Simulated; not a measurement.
Reactions of C2H5ClFGaO, SMILES `CC[O][Ga]([F])[Cl]`.

Computed with an electronic-structure code on PBE0-D4/def2-TZVP structures; ΔE is electronic, products minus reactants. CBS: MP2 limit from def2 TZ/QZ plus the TZ coupled-cluster correction, frozen cores. This one scheme is used for every species. DFT in def2-TZVPP. def2 core potentials past Kr. For Br, Ga, Sb outer-core shells are correlated without core-valence functions, which leaves a few kJ/mol of doubt a bond. Scalar relativity is left out up to krypton. One conformer a species, not always the lowest.

```tsv
reaction	r2SCAN-D4 (kJ/mol)	PBE0-D4 (kJ/mol)	CCSD(T)/CBS(def2) (kJ/mol)
`CC[O][Ga]([F])[Cl]` + `CCO` → `[OH][Ga]([F])[Cl]` + `CCOCC`	-14	-14	-14
`CC[O][Ga]([F])[Cl]` + `[NH2][SbH2]` → `CC[NH][SbH2]` + `[OH][Ga]([F])[Cl]`	-14	-17	-20
`CC[O][Ga]([F])[Cl]` + `N[SiH2]N` → `[NH2][Ga]([F])[Cl]` + `CCO[SiH2]N`	-36	-38	-41
`CC[O][Ga]([F])[Cl]` + HBr → `[F][Ga]([Cl])[Br]` + `CCO`	-66	-73	-64
`CC[O][Ga]([F])[Cl]` + `C#CBO` → `C#[C][Ga]([F])[Cl]` + `CCOBO`	-70	-74	-75
`CC[O][Ga]([F])[Cl]` + `C[B-]1(F)OC(C(F)(F)F)=CC(C(F)(F)F)=[O+]1` → `FC(F)(F)C1=CC(C(F)(F)F)=[O+][Ga-]([F])([Cl])[O]1` + `CCOB(C)F`	-109	-108	-110
`CC[O][Ga]([F])[Cl]` + H₂O → `[OH][Ga]([F])[Cl]` + `CCO`	-1	-1	4
`CC[O][Ga]([F])[Cl]` + CH₄ → `CC[O][Ga]([CH3])[F]` + HCl	111	106	101
`CC[O][Ga]([F])[Cl]` + `C[Si](F)(F)CO` → `O[CH2][Ga]([F])[Cl]` + `CCO[Si](C)(F)F`	-70	-70	-70
`CC[O][Ga]([F])[Cl]` + H–F → `[F][Ga]([F])[Cl]` + `CCO`	-21	-18	-10
```

Largest T1 diagnostic: 0.015, for `C[B-]1(F)OC(C(F)(F)F)=CC(C(F)(F)F)=[O+]1`.

Wall times of runs on species here (2 to 20 atoms): PBE0-D4/def2-TZVPP single point (26 runs), 0.15 to 10 s each on 2 to 11 threads, plus one NVIDIA H100 GPU for 6 of the runs; PBE0-D4/def2-TZVP vibrational analysis (18 runs), 0.8 s to 4.5 min each on 2 to 4 threads, plus one NVIDIA H100 GPU for one of the runs. They ran on various AMD EPYC, Arm Neoverse and Intel Xeon processors (where recorded). Some hosts and some GPUs were shared, so the times are rough. The program was a development build.
